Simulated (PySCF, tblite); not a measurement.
Isomers of C6H5F2O2 (doublet state). Method: GFN2-xTB as coded in tblite; computed harmonic values from a numerical Hessian at the method's own geometry, unscaled. Errors from tens to a few hundred cm⁻¹ against measured bands are possible. One conformer each. Open shells enter through the occupations alone, without spin polarisation, and single modes of such species can be off by tens of per cent.

Electronic energies: B3LYP/pcH-1 single points on the GFN2-xTB geometries (PySCF, gas phase).

```tsv
SMILES	electronic energy, lowest = 0 (kJ/mol)
O=C1[C]=CC[C@H]1OC(F)F	0.0
C#C/C(=[C]/OC)OC(F)F	212.3
C#C[C@@H]1[CH]O[C@H](F)O[C@@H]1F	91.5
C#C[C]1CO[C@@H](F)O[C@H]1F	19.4
```

How do GFN2-xTB zero-point energies change the relative energies?

| SMILES | ZPE (kJ/mol) | of it from modes above 1550 cm⁻¹ | electronic (kJ/mol) | with ZPE, lowest = 0 (kJ/mol) | lowest mode (cm⁻¹) | rings |
| --- | --- | --- | --- | --- | --- | --- |
| O=C1[C]=CC[C@H]1OC(F)F | 258.7 | 109.5 | 0.0 | 0.0 | 46 | 1 |
| C#C[C]1CO[C@@H](F)O[C@H]1F | 255.3 | 102.8 | 19.4 | 16.0 | 38 | 1 |
| C#C[C@@H]1[CH]O[C@H](F)O[C@@H]1F | 255.4 | 105.3 | 91.5 | 88.1 | 61 | 1 |
| C#C/C(=[C]/OC)OC(F)F | 247.0 | 114.3 | 212.3 | 200.5 | 27 | 0 |

The zero-point energies span 11.7 kJ/mol, from `C#C/C(=[C]/OC)OC(F)F` to `O=C1[C]=CC[C@H]1OC(F)F`. The order is unchanged.

And how do the electronic energies of GFN2-xTB itself compare?

`O=C1[C]=CC[C@H]1OC(F)F` 48.5; `C#C[C]1CO[C@@H](F)O[C@H]1F` 0.0; `C#C[C@@H]1[CH]O[C@H](F)O[C@@H]1F` 56.0; `C#C/C(=[C]/OC)OC(F)F` 193.5 kJ/mol, lowest = 0. Against the energies above, taken from the same isomer `O=C1[C]=CC[C@H]1OC(F)F`, the largest difference is 84.0 kJ/mol.

What do entropy and thermal enthalpy add at 298.15 K and 1 bar (rigid rotor, harmonic oscillator, one conformer each)?

| SMILES | point group | symmetry number | S (J/(mol K)) | H − H(0) (kJ/mol) | ZPE + H − H(0) − TS (kJ/mol) |
| --- | --- | --- | --- | --- | --- |
| O=C1[C]=CC[C@H]1OC(F)F | C1 | 1 | 407.7 | 26.31 | 163.5 |
| C#C[C]1CO[C@@H](F)O[C@H]1F | C1 | 1 | 405.7 | 26.95 | 161.3 |
| C#C[C@@H]1[CH]O[C@H](F)O[C@@H]1F | C1 | 1 | 401.6 | 26.94 | 162.6 |
| C#C/C(=[C]/OC)OC(F)F | C1 | 1 | 458.3 | 32.08 | 142.4 |

S holds R ln(2S + 1) for the spin.

Wall-clock times with 15 atoms in the input: PySCF (4 runs), 77 s to 1.9 min each. They ran on one thread of various Arm Neoverse and Intel Xeon processors. Each time covers all that its run computed. The hosts were shared, so the times are rough.
